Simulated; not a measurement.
Results of a calculation; reference values are marked as such.
All-electron atom: Tc2+ in [Kr] 4d5. Code: a radial shooting solver on a logarithmic mesh with Libxc functionals. Model: Dirac Kohn-Sham, exchange-only LDA, spin-unpolarised, spherical densities, finite nucleus; open shells fill j = l - 1/2 first; Fermi nuclear charge, rms radius 4.4112 fm.

Unscreened Slater integrals over Kohn-Sham orbitals (eV). Large and small components are both included.

integral,value
"F0(4d5/2,4d5/2)",15.022
"F2(4d5/2,4d5/2)",7.4375
"F4(4d5/2,4d5/2)",4.8275
"F0(4d5/2,4d3/2)",15.097
"F2(4d5/2,4d3/2)",7.4746
"G2(4d5/2,4d3/2)",7.4721
"G4(4d5/2,4d3/2)",4.8506
"F0(4d5/2,4p3/2)",17.232
"F2(4d5/2,4p3/2)",8.2888
"G1(4d5/2,4p3/2)",10.288
"G3(4d5/2,4p3/2)",6.2439
"F0(4d5/2,4p1/2)",17.383
"G3(4d5/2,4p1/2)",6.1626
"F0(4d3/2,4d3/2)",15.174
"F2(4d3/2,4d3/2)",7.5133
"F0(4d3/2,4p3/2)",17.346
"F2(4d3/2,4p3/2)",8.3759
"G1(4d3/2,4p3/2)",10.428
"G3(4d3/2,4p3/2)",6.3307
"F0(4d3/2,4p1/2)",17.500
"G1(4d3/2,4p1/2)",10.311
"F0(4p3/2,4p3/2)",20.729
"F2(4p3/2,4p3/2)",10.851
"F0(4p3/2,4p1/2)",20.997
"G2(4p3/2,4p1/2)",10.969
"F0(4p1/2,4p1/2)",21.280

Cost: the calculation behind this took 0.15 s on one thread (processor not recorded).
